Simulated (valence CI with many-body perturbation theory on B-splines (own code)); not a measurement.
Results of a calculation; reference values are marked as such.
**Hyperfine factors and g values of Ds⁴⁴⁺**

Level of theory: valence CI with perturbative core correlation (CI+MBPT): six valence electrons over a frozen Dirac-Fock core [Kr] 4d10 4f14, a basis of 9 s, 9 p, 8 d, 6 f, 3 g, 1 h functions for each j, with the one-electron correlation potential Σ1, the two-electron term Σ2, the three-electron term Σ3, Breit, model QED; selected CI, second order for the rest, scaled by the run's own slope (own B-spline code, finite nucleus).

The last digits are not significant, and no measured levels were compared; by estimate large intervals hold to a few tenths of a per cent, small ones and those within an open d or f shell to about a per cent. The list stops below the first excitations out of the core. The start configuration was taken from a lighter ion of the sequence.

A/g_I is the dipole constant over the nuclear g factor μ/I (μ in nuclear magnetons, uniformly magnetised nucleus), B/Q the quadrupole constant per barn. Both hold the static response of the core; the bare values leave it out. Large factors of s and p1/2 electrons are usually good to 5 to 10 %; those of open d and f shells near neutrality can be off by tens of per cent, and small factors of p3/2, d and f electrons come from cancelling terms and can be off by a factor of two or in sign, in half-filled shells by more. B is blank for J = 1/2, where it vanishes, and for nearly pure S terms. Energies count from the lowest level. Levels with J = 0 are left out.

Levels are named by their leading jj configuration (3d3/2^4 stands for four electrons in 3d with j = 3/2), which in mixed levels can hold well under half, so a name can repeat and another be missing.

```
                         Level  E (cm⁻¹)      g  A/g_I (MHz)  A/g_I bare  B/Q (MHz/b)  B/Q bare
    (5s^2 5p1/2^2 5p3/2^2) J=2         0  1.334        70300       65100        11500     11100
(5s^2 5p1/2^2 5p3/2 5d3/2) J=2   1301500  1.049        55000       51300        -2910     -2920
(5s^2 5p1/2^2 5p3/2 5d3/2) J=1   1327400  1.102        50800       47000       -82300    -78000
(5s^2 5p1/2^2 5p3/2 5d3/2) J=3   1329500  1.086        53700       49900       198000    188000
(5s^2 5p1/2^2 5p3/2 5d5/2) J=4   1627700  1.252        32900       30600       196000    185000
(5s^2 5p1/2^2 5p3/2 5d5/2) J=2   1659200  1.232        20600       19300      -117000   -113000
(5s^2 5p1/2^2 5p3/2 5d5/2) J=3   1727400  1.215        28900       27000       -10900    -11800
(5s^2 5p1/2^2 5p3/2 5d5/2) J=1   1752700  1.061       -35400      -32400        24300     22600
      (5s^2 5p1/2 5p3/2^3) J=1   1873900  1.498      -442000     -430000       -90000    -86200
      (5s^2 5p1/2 5p3/2^3) J=2   1901500  1.157       583000      562000      -191000   -183000
    (5s^2 5p1/2^2 5d3/2^2) J=2   2624600  0.774        38400       36300          613       459
      (5s 5p1/2^2 5p3/2^3) J=2   2766700  1.491      1300000     1250000      -178000   -170000
```

The run behind this needed 7.2 min of wall time on one thread of Intel Xeon at 2.3 GHz. The host was shared with other jobs, which can slow a run.
